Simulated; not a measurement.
Reactions of C2H5BFN (`BC=C(N)F`).

Isolated molecules relaxed with PBE0-D4/def2-TZVP; ΔE leaves out vibrations. CBS: MP2 limit from def2 TZ/QZ plus the TZ coupled-cluster correction, frozen cores. This one scheme is used for every species, atoms too. Double bonds are as drawn, so ΔE can hold a change between cis and trans. Open shells (•) are unrestricted, without spin–orbit coupling. Spin–orbit coupling would lower the free atoms: a little for B, C, F. Each species was taken in one conformer, which may not be the lowest.

```json
{"reaction": "`B/C=C(/N)F` + `C=N` → `BC=C(N)C=N` + H–F", "HF/CBS(def2) (kcal/mol)": "-2.1", "CCSD/CBS(def2) (kcal/mol)": "-10.8", "CCSD(T)/CBS(def2) (kcal/mol)": "-12.3"}
{"reaction": "`B/C=C(/N)F` + `CC#C[SiH3]` → `BC#CC` + `N/C(F)=C/[SiH3]`", "HF/CBS(def2) (kcal/mol)": "7.3", "CCSD/CBS(def2) (kcal/mol)": "6.7", "CCSD(T)/CBS(def2) (kcal/mol)": "6.8"}
{"reaction": "`B/C=C(/N)F` + H₂O → `N/C(F)=C\\O` + BH₃", "HF/CBS(def2) (kcal/mol)": "33.7", "CCSD/CBS(def2) (kcal/mol)": "35.4", "CCSD(T)/CBS(def2) (kcal/mol)": "35.7"}
{"reaction": "`B/C=C(/N)F` → `BC(=N)CF`", "HF/CBS(def2) (kcal/mol)": "20.0", "CCSD/CBS(def2) (kcal/mol)": "20.2", "CCSD(T)/CBS(def2) (kcal/mol)": "20.7"}
{"reaction": "`B/C=C(/N)F` + HCl → `B/C=C(\\F)Cl` + NH₃", "HF/CBS(def2) (kcal/mol)": "16.6", "CCSD/CBS(def2) (kcal/mol)": "13.0", "CCSD(T)/CBS(def2) (kcal/mol)": "12.3"}
{"reaction": "`B/C=C(/N)F` + BH₃ → `B/C=C(/B)N` + H–F", "HF/CBS(def2) (kcal/mol)": "-7.6", "CCSD/CBS(def2) (kcal/mol)": "-16.6", "CCSD(T)/CBS(def2) (kcal/mol)": "-17.9"}
{"reaction": "`B/C=C(/N)F` → B• + 2 C• + F• + 5 H• + N•", "HF/CBS(def2) (kcal/mol)": "674.6", "CCSD/CBS(def2) (kcal/mol)": "914.6", "CCSD(T)/CBS(def2) (kcal/mol)": "930.3"}
{"reaction": "`B/C=C(/N)F` → `C=NB(C)F`", "HF/CBS(def2) (kcal/mol)": "-62.9", "CCSD/CBS(def2) (kcal/mol)": "-64.5", "CCSD(T)/CBS(def2) (kcal/mol)": "-64.0"}
{"reaction": "`B/C=C(/N)F` + NH₃ → `N/C=C(\\N)F` + BH₃", "HF/CBS(def2) (kcal/mol)": "31.0", "CCSD/CBS(def2) (kcal/mol)": "31.3", "CCSD(T)/CBS(def2) (kcal/mol)": "31.7"}
{"reaction": "`B/C=C(/N)F` + SiH₄ → `B/C=C(\\F)[SiH3]` + NH₃", "HF/CBS(def2) (kcal/mol)": "5.6", "CCSD/CBS(def2) (kcal/mol)": "1.6", "CCSD(T)/CBS(def2) (kcal/mol)": "1.4"}
```

Largest T1 diagnostic: 0.014, for `B/C=C(/B)N`.

Wall times of runs on species here (2 to 13 atoms): PBE0-D4/def2-TZVP relaxation (19 runs), 0.65 s to 1.8 min each on 2 to 4 threads; PBE0-D4/def2-TZVP vibrational analysis (14 runs), 0.8 s to 5.1 min each on 2 threads. They ran on various AMD EPYC, Arm Neoverse and Intel Xeon processors (where recorded). Some hosts were shared, and the program was a development build.
